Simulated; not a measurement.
Species: Ac88+. Configuration: 1s1 (the NIST ground configuration).

All-electron calculation, non-relativistic Kohn-Sham, PBE, spin-polarised, spherical densities, point nucleus; open shells are filled with parallel spins first (spin-orbit coupling, left out, can overturn this in heavy ions); relativity is left out, which matters for an element this heavy. Program: a radial shooting solver on a logarithmic mesh with Libxc functionals.

Energy parts (hartree):
| part | energy |
|---|---|
| total | -3959.9230 |
| kinetic | 3959.9169 |
| electron-nucleus | -7920.4162 |
| Hartree | 27.8062 |
| exchange-correlation | -27.2299 |

Orbitals (lengths in bohr, moments of r in powers of bohr):
orbital,occ.,eigenvalue (hartree),<r^2>
1s up,1,-3939.591,0.0003791
2s up,0,-977.3957,0.005333
2p up,0,-975.7438,0.003819

The highest occupied level is 1s up at -107202 eV. For comparison, the ionisation energy in NIST's Atomic Spectra Database is 122063 eV (theoretical). In exact Kohn-Sham theory the highest level is minus the ionisation energy, but local and semilocal functionals leave it too shallow, through self-interaction and a potential that decays too fast; potentials with the right tail come closer.

Timing: the run behind this took 0.02 s of wall time on one thread (processor not recorded).
